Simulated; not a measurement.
The numbers below are computed, except where a source is named.
The californium ion Cf65+, 33 electrons, occupied as [Ar] 3d10 4s2 4p3 (the NIST ground configuration). Code: a radial shooting solver on a logarithmic mesh with Libxc functionals. Model: Dirac Kohn-Sham, PBE, spin-unpolarised, spherical densities, finite nucleus; open shells fill j = l - 1/2 first; Fermi nuclear charge, rms radius 5.84 fm (estimated from 0.836 A^(1/3) + 0.57 fm).

Normalised radial functions P(r) = r R(r) (large component), r in bohr:

r,3d5/2,4s1/2,4p1/2
0.0008225,0.0000,0.3601,0.0735
0.001179,0.0001,0.4433,0.1004
0.001676,0.0003,0.5315,0.1374
0.002384,0.0009,0.6174,0.1902
0.003417,0.0026,0.6842,0.2679
0.004858,0.0070,0.6978,0.3763
0.006908,0.0183,0.6151,0.5250
0.009901,0.0475,0.3771,0.7183
0.01408,0.1162,-0.0350,0.9198
0.02018,0.2750,-0.5790,1.0494
0.02869,0.5925,-0.9952,0.9326
0.0408,1.1516,-0.8902,0.3789
0.05848,1.9611,0.0400,-0.6241
0.08315,2.7078,1.2345,-1.4273
0.1192,2.8507,1.2295,-0.9536
0.1695,2.0597,-0.6424,0.9328
0.241,0.8887,-2.2979,2.3113
0.3454,0.1770,-1.6752,1.6096
0.4911,0.0128,-0.4167,0.4064
0.6983,0.0002,-0.0282,0.0290

3d5/2: eigenvalue -8077.4 eV, 0 radial nodes, <r> = 0.126 bohr, 90 % of the charge inside 0.194 bohr. 4s1/2: eigenvalue -5151.9 eV, 3 radial nodes at r = 0.0137, 0.0578, 0.153 bohr, <r> = 0.261 bohr, 90 % of the charge inside 0.371 bohr. 4p1/2: eigenvalue -4988.2 eV, 2 radial nodes at r = 0.0473, 0.145 bohr, <r> = 0.256 bohr, 90 % of the charge inside 0.367 bohr.

Timing: the run behind this took 0.08 s on one thread (processor not recorded).
